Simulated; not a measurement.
Values are calculated unless marked as measured or tabulated.
Question: These are the eigenvalues of the occupied orbitals of an atom or ion with whole-number occupations (Ry). Code: a radial shooting solver on a logarithmic mesh with Libxc functionals. Model: scalar-relativistic Kohn-Sham, PBE, spin-polarised, spherical densities, finite nucleus; Fermi nuclear charge, rms radius of each element as measured or else 0.836 A^(1/3) + 0.57 fm.

| orbital | eigenvalue |
|---|---|
| 1s up | -11703.05 |
| 1s down | -11699.11 |
| 2s up | -2940.589 |
| 2s down | -2932.715 |
| 2p up | -2529.282 |

Which element is it, and in what charge state? The configuration may be excited. Open shells, if any, are filled with parallel spins first.

Answer: Z = 101, mendelevium, charge +95: Md95+ in [He] 2s2 2p2. The list shows which subshells hold electrons but not how many an open one holds; the 1s level, -5851.5 hartree, gives Z - s = 108.2 by -(Z - s)^2/2, which with screening and relativity narrows Z to a few neighbours, and the depths of the outer levels then fix element, charge and occupations together.

Timing: the calculation behind this took 0.07 s on one thread (processor not recorded).
